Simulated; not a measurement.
Reactions of `C=NB(F)Cl`.

Program: an electronic-structure code. Geometries: PBE0-D4/def2-TZVP. ΔE: electronic, gas phase. CCSD(T)/CBS is the MP2 limit (def2-TZVPP, def2-QZVPP) plus CCSD(T) − MP2 in def2-TZVPP, frozen cores. This one scheme is used for every species. DFT in def2-TZVPP. B3LYP here is the variant with VWN-RPA as its local correlation; programs differ in this. def2 core potentials past Kr. For Nb, Sn outer-core shells are correlated without core-valence functions, which leaves a few kJ/mol of doubt a bond. Each species was taken in one conformer, which may not be the lowest.

```tsv
reaction	CCSD(T)/CBS(def2) (kJ/mol)
`C=NB(F)Cl` + `C[CH2][SnH2][SiH3]` → `C=NB(C)F` + `[SiH3][SnH2][CH2]Cl`	93
`C=NB(F)Cl` + `C[B-]1(F)OC(C(F)(F)F)=CC(C(F)(F)F)=[O+]1` → `F[B-]1(Cl)OC(C(F)(F)F)=CC(C(F)(F)F)=[O+]1` + `C=NB(C)F`	-1
`C=NB(F)Cl` + `[NH2][Nb]([F])([F])=[S]` → `C=NB(F)F` + `[NH2][Nb]([F])(=[S])[Cl]`	-59
`C=NB(F)Cl` + H₂S → `FB(S)Cl` + `C=N`	?
```

**Question.** Fill in the missing values. (Best estimate.)

**Answer.** Computed: `C=NB(F)Cl` + H₂S → `FB(S)Cl` + `C=N`: +4.8 kJ/mol.

Largest T1 diagnostic: 0.023, for `[NH2][Nb]([F])([F])=[S]`.

Wall times of runs on species here: CCSD(T)/def2-TZVPP single point (12 runs), 0.3 s to 3.8 min each. They ran on 2 to 11 threads of various AMD EPYC and Arm Neoverse processors (where recorded), plus one NVIDIA H100 GPU for 3 of the runs. Some shared hosts and GPUs; development build.
